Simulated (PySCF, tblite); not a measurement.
Isomers of C2H9NOSi2. Method: GFN2-xTB as coded in tblite; computed harmonic values from a numerical Hessian at the method's own geometry, unscaled. The method is semi-empirical: single wavenumbers can be off by several per cent or more. Modes of hydrogen on silicon can be 10 to 20 % off. One conformer each.

Electronic energies: PBE0/pcSseg-1 single points on the GFN2-xTB geometries (PySCF, gas phase).

```json
{"SMILES": "C1OC[SiH2]N[SiH2]1", "electronic energy, lowest = 0 (kcal/mol)": "5.6"}
{"SMILES": "C=NC[SiH2][SiH2]O", "electronic energy, lowest = 0 (kcal/mol)": "16.4"}
{"SMILES": "C=N[SiH2][SiH2]OC", "electronic energy, lowest = 0 (kcal/mol)": "26.0"}
{"SMILES": "C=C[Si@@H](N)[SiH2]O", "electronic energy, lowest = 0 (kcal/mol)": "0.0"}
```

Q: How do GFN2-xTB zero-point energies change the relative energies?

A: 
```json
{"SMILES": "C=C[Si@@H](N)[SiH2]O", "ZPE (kcal/mol)": "65.9", "of it from modes above 1550 cm⁻¹": "39.9", "electronic (kcal/mol)": "0.0", "with ZPE, lowest = 0 (kcal/mol)": "0.0", "lowest mode (cm⁻¹)": "31", "rings": "0"}
{"SMILES": "C1OC[SiH2]N[SiH2]1", "ZPE (kcal/mol)": "66.9", "of it from modes above 1550 cm⁻¹": "34.3", "electronic (kcal/mol)": "5.6", "with ZPE, lowest = 0 (kcal/mol)": "6.7", "lowest mode (cm⁻¹)": "79", "rings": "1"}
{"SMILES": "C=NC[SiH2][SiH2]O", "ZPE (kcal/mol)": "64.8", "of it from modes above 1550 cm⁻¹": "36.7", "electronic (kcal/mol)": "16.4", "with ZPE, lowest = 0 (kcal/mol)": "15.3", "lowest mode (cm⁻¹)": "36", "rings": "0"}
{"SMILES": "C=N[SiH2][SiH2]OC", "ZPE (kcal/mol)": "64.7", "of it from modes above 1550 cm⁻¹": "36.0", "electronic (kcal/mol)": "26.0", "with ZPE, lowest = 0 (kcal/mol)": "24.9", "lowest mode (cm⁻¹)": "19", "rings": "0"}
```

The zero-point energies span 2.2 kcal/mol, from `C=N[SiH2][SiH2]OC` to `C1OC[SiH2]N[SiH2]1`. The order is unchanged.

Q: And how do the electronic energies of GFN2-xTB itself compare?

A: `C=C[Si@@H](N)[SiH2]O` 12.6; `C1OC[SiH2]N[SiH2]1` 0.0; `C=NC[SiH2][SiH2]O` 15.3; `C=N[SiH2][SiH2]OC` 6.2 kcal/mol, lowest = 0. Against the energies above, taken from the same isomer `C=C[Si@@H](N)[SiH2]O`, the largest difference is 32.4 kcal/mol.

Q: What do entropy and thermal enthalpy add at 298.15 K and 1 bar (rigid rotor, harmonic oscillator, one conformer each)?

A: 
```json
{"SMILES": "C=C[Si@@H](N)[SiH2]O", "point group": "C1", "symmetry number": "1", "S (cal/(mol K))": "100.5", "H − H(0) (kcal/mol)": "7.20", "ZPE + H − H(0) − TS (kcal/mol)": "43.1"}
{"SMILES": "C1OC[SiH2]N[SiH2]1", "point group": "Cs", "symmetry number": "1", "S (cal/(mol K))": "87.5", "H − H(0) (kcal/mol)": "5.73", "ZPE + H − H(0) − TS (kcal/mol)": "46.6"}
{"SMILES": "C=NC[SiH2][SiH2]O", "point group": "C1", "symmetry number": "1", "S (cal/(mol K))": "95.2", "H − H(0) (kcal/mol)": "6.56", "ZPE + H − H(0) − TS (kcal/mol)": "43.0"}
```

Not tabulated: `C=N[SiH2][SiH2]OC` (lowest mode only 19 cm⁻¹).

Wall-clock times with 15 atoms in the input: PBE0/pcSseg-1 NMR shielding in PySCF (4 runs), 16 to 45 s each. They ran on one thread of Arm Neoverse N1 or Arm Neoverse V2. Each time covers all that its run computed. The hosts were shared with other jobs.
